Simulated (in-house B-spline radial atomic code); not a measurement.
Configurations of At IX (At8+), with energies counted from [Xe] 4f14 (5d3/2)4 (5d5/2)5. All numbers are computed (Dirac-Hartree-Fock, average of each configuration as written; Fermi nucleus of rms radius 5.53912 fm) with a radial B-spline atomic code at the basis-set limit, not measured. Energies include first-order Breit, QED and recoil terms.

Occupations are held fixed; configurations that lie above the ionisation limit could autoionise.

```tsv
configuration	E - E(ref) (eV)	highest orbital	its <r> (bohr)
[Xe] 4f14 (5d3/2)4 (5d5/2)4 (8f7/2)1	126.03	8f7/2	7.042
[Kr] 4d10 4f14 5s2 (5p1/2)2 (5p3/2)3 (5d3/2)4 (5d5/2)5 7s1	167.66	7s1/2	2.91
[Xe] (4f5/2)5 (4f7/2)8 (5d3/2)4 (5d5/2)5 6s1	209.08	6s1/2	1.636
[Kr] 4d10 4f14 5s2 (5p1/2)1 (5p3/2)4 (5d3/2)4 (5d5/2)5 (8f5/2)1	239.71	8f5/2	6.993
[Xe] (4f5/2)6 (4f7/2)7 (5d3/2)3 (5d5/2)6 (6g7/2)1	292.81	6g7/2	4.642
[Kr] (4d3/2)4 (4d5/2)5 4f14 5s2 5p6 (5d3/2)3 (5d5/2)6 6s1	511.75	6s1/2	1.635
```

**Question.** Order these further configurations by energy, lowest first.
A. [Kr] 4d10 4f14 5s2 (5p1/2)1 (5p3/2)4 (5d3/2)3 (5d5/2)6 (8p3/2)1
B. [Xe] 4f14 (5d3/2)3 (5d5/2)5 (9g9/2)1
C. [Xe] 4f14 (5d3/2)4 (5d5/2)4 (7p3/2)1
D. [Xe] 4f14 (5d3/2)3 (5d5/2)6
E. [Kr] 4d10 4f14 5s2 (5p1/2)2 (5p3/2)3 (5d3/2)3 (5d5/2)6 (7g7/2)1

**Answer.** D (4.1215 eV), C (94.972 eV), B (140.44 eV), E (214.24 eV), A (229.64 eV).

**Question.** How far above the reference does [Xe] (4f5/2)6 (4f7/2)7 (5d3/2)3 (5d5/2)6 (7g7/2)1 lie?

**Answer.** 301.12 eV; its least bound orbital is 7g7/2 with <r> = 6.741 bohr.

Cost: 13 timed runs behind this took 1.2 to 1.5 s of wall time each (median 1.4 s), on one thread (processor not recorded).
